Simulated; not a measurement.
C₄H₉, SMILES CC([CH2])C, multiplicity 2.

Geometry: B3LYP-D3(BJ)/def2-SVP. The geometry has at least one imaginary mode, so it is a saddle point at that level. The isomer is the one that the SMILES or the coordinates give; other isomers of the formula were not compared.

Two levels are set side by side: PBE/def2-SVPD and CAM-B3LYP/def2-SVPD. Energy differences of separate SCF runs at the same geometry; the states with an electron removed or added have multiplicity 1 and 1. Differences are taken from unrounded values.

```tsv
quantity	CAM-B3LYP	PBE	PBE minus CAM-B3LYP
vertical ionisation energy (eV)	8.36	8.17	-0.19
```
